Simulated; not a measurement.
## A basis-limit estimate, worked out

An elementary step of CH₁₀N₂Si, closed shell (SiN₂H₆ ([NH2][SiH2][NH2]) + CH₄ → CH₇NSi ([CH3][SiH2][NH2]) + NH₃; bonds formed: Si1–C7, N2–H6; bonds broken: Si1–N2, H6–C7). “Start” is the structure reached by relaxing down from the saddle towards the reactants; PBE0-D4/def2-TZVP structures. The saddle:

Si1  (-0.465, 0.154, 0.552)
N2  (0.522, -1.345, -0.098)
H3  (-1.747, -0.614, 0.563)
H4  (-0.932, 1.583, 0.560)
N5  (0.519, 0.335, 1.952)
H6  (0.213, -0.519, -1.050)
C7  (-0.245, 0.660, -1.636)
H8  (1.511, -1.414, 0.108)
H9  (0.076, -2.250, -0.028)
H10  (0.430, 1.153, 2.530)
H11  (1.024, -0.410, 2.403)
H12  (0.023, 0.163, -2.581)
H13  (-1.296, 0.945, -1.718)
H14  (0.368, 1.560, -1.558)
(Å)

Program: an electronic-structure code. Basis: def2-TZVPP and def2-QZVPP. Cores are frozen in the correlated methods.

Energies in eV:

| quantity | saddle | start |
| --- | --- | --- |
| Hartree–Fock, triple zeta (X = 3) | -12014.48904 | -12018.28558 |
| Hartree–Fock, quadruple zeta (X = 4) | -12014.95816 | -12018.76786 |
| MP2 correlation, X = 3 | -21.71692 | -20.72184 |
| MP2 correlation, X = 4 | -23.17466 | -22.17001 |
| CCSD(T) correlation, X = 3 | -23.80675 | -22.88659 |

(1) Work out the barrier at the basis limit: extrapolate Hartree–Fock as E(X) = E∞ + A exp(−7.88 √X) and the MP2 correlation as E(X) = E∞ + B X^−2.97 (the exponents that Neese and Valeev fitted for def2-TZVPP and QZVPP), then add CCSD(T) − MP2 in triple zeta.

T1 diagnostic: at most 0.011.

## Answers

(1) Each step is linear, so take the differences first (saddle − start): Hartree–Fock 3.79654 (X = 3) and 3.80970 (X = 4); MP2 correlation -0.99508 and -1.00465; CCSD(T) correlation -0.92016.
Two points give E∞ = E(4) + w [E(4) − E(3)], with w = 1/(exp(7.88 (2 − √3)) − 1) = 0.1377 for Hartree–Fock and w = 1/((4/3)^2.97 − 1) = 0.7407 for the correlation.
Hartree–Fock: 3.80970 + 0.1377 × 0.01316 = 3.8115 eV.
MP2 correlation: -1.00465 + 0.7407 × (-0.00957) = -1.0117 eV.
CCSD(T) − MP2: -0.92016 − (-0.99508) = 0.0749 eV.
Sum: 3.8115 + (-1.0117) + 0.0749 = 2.8747 eV, or 66.29 kcal/mol. Plain CCSD(T) in triple zeta gives 2.8764 eV, so the larger basis shifts the result by -0.0017 eV.

Labels in which every atom is bracketed show which atoms are joined, not bond orders.

For scale, one of the runs: CCSD(T)/def2-TZVPP, 275 basis functions, launched by `dft run in.yaml --threads 8 --pin off --events-out ev --progress --plain --max-ram 19148MiB`. The run took 110 s on 8 CPU threads of an Arm Neoverse V1 (shared host), with 7.5 GiB of host memory at its peak.
